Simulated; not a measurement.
Reactions of `C[O][Ge]([F])([F])[F]`.

Calculated with an electronic-structure code (gas phase, PBE0-D4/def2-TZVP geometries, no zero-point term in ΔE). CBS: MP2 limit from def2 TZ/QZ plus the TZ coupled-cluster correction, frozen cores. This one scheme is used for every species. Functionals use def2-TZVPP. No spin–orbit coupling; open shells (•) take unrestricted orbitals. def2 core potentials past Kr. For Br, Ge, I, Se outer-core shells are correlated without core-valence functions, which leaves a few kJ/mol of doubt a bond. Scalar relativity is left out up to krypton. One conformer a species, not always the lowest.

```json
{"reaction": "`C[O][Ge]([F])([F])[F]` + `O[SiH](Br)O[SiH3]` → `C[O][GeH]([F])[F]` + `O[Si](F)(Br)O[SiH3]`", "ωB97M-V (kJ/mol)": "-97", "MP2/CBS(def2) (kJ/mol)": "-98", "CCSD/CBS(def2) (kJ/mol)": "-100"}
{"reaction": "`C[O][Ge]([F])([F])[F]` → `[F][GeH]([F])[F]` + `C=O`", "ωB97M-V (kJ/mol)": "138", "MP2/CBS(def2) (kJ/mol)": "148", "CCSD/CBS(def2) (kJ/mol)": "141"}
{"reaction": "`C[O][Ge]([F])([F])[F]` → `[CH3]`• + `[O][Ge]([F])([F])[F]`•", "ωB97M-V (kJ/mol)": "433", "MP2/CBS(def2) (kJ/mol)": "476", "CCSD/CBS(def2) (kJ/mol)": "429"}
{"reaction": "`C[O][Ge]([F])([F])[F]` + H₂O → `[OH][Ge]([F])([F])[F]` + CH₃OH", "ωB97M-V (kJ/mol)": "0", "MP2/CBS(def2) (kJ/mol)": "5", "CCSD/CBS(def2) (kJ/mol)": "4"}
{"reaction": "`C[O][Ge]([F])([F])[F]` + H₂Se → `C[O][Ge]([F])([F])[SeH]` + H–F", "ωB97M-V (kJ/mol)": "-2", "MP2/CBS(def2) (kJ/mol)": "-15", "CCSD/CBS(def2) (kJ/mol)": "-6"}
{"reaction": "`C[O][Ge]([F])([F])[F]` + HI → `[F][Ge]([F])([F])[I]` + CH₃OH", "ωB97M-V (kJ/mol)": "-34", "MP2/CBS(def2) (kJ/mol)": "-39", "CCSD/CBS(def2) (kJ/mol)": "-32"}
{"reaction": "`C[O][Ge]([F])([F])[F]` + `C#C` → `C#[C][Ge]([F])([F])[O]C` + H–F", "ωB97M-V (kJ/mol)": "42", "MP2/CBS(def2) (kJ/mol)": "29", "CCSD/CBS(def2) (kJ/mol)": "36"}
{"reaction": "`C[O][Ge]([F])([F])[F]` + HBr → `[F][Ge]([F])([F])[Br]` + CH₃OH", "ωB97M-V (kJ/mol)": "-31", "MP2/CBS(def2) (kJ/mol)": "-30", "CCSD/CBS(def2) (kJ/mol)": "-27"}
{"reaction": "`C[O][Ge]([F])([F])[F]` + `CC(C)(C)CO` → `C[C](C)(C)[Ge]([F])([F])[F]` + `COCO`", "ωB97M-V (kJ/mol)": "32", "MP2/CBS(def2) (kJ/mol)": "37", "CCSD/CBS(def2) (kJ/mol)": "35"}
{"reaction": "`C[O][Ge]([F])([F])[F]` → `FC(F)(F)[O][GeH3]`", "ωB97M-V (kJ/mol)": "265", "MP2/CBS(def2) (kJ/mol)": "312", "CCSD/CBS(def2) (kJ/mol)": "291"}
```

Question: Give the CCSD(T)/CBS values in the same order. (Best estimate.)

Answer: Computed: -98, 140, 442, 5, -9, -33, 33, -27, 33, 290 kJ/mol.

Largest T1 diagnostic: 0.015, for `C=O`.

Wall times of runs on species here (2 to 18 atoms): PBE0-D4/def2-TZVPP single point (24 runs), 0.15 to 24 s each on 2 to 4 threads, plus one NVIDIA H100 GPU for 5 of the runs; wB97M-V/def2-TZVPP single point (24 runs), 0.55 to 59 s each on 2 to 4 threads, plus one NVIDIA H100 GPU for 5 of the runs; CCSD(T)/def2-TZVPP single point (24 runs), 0.25 s to 6.7 min each on 2 to 4 threads, plus one NVIDIA H100 GPU for 8 of the runs; PBE0-D4/def2-TZVP vibrational analysis (18 runs), 0.8 s to 3.4 min each on 2 to 4 threads, plus one NVIDIA H100 GPU for one of the runs. They ran on various AMD EPYC and Arm Neoverse processors (where recorded). Some hosts and some GPUs were shared, and the program was a development build.
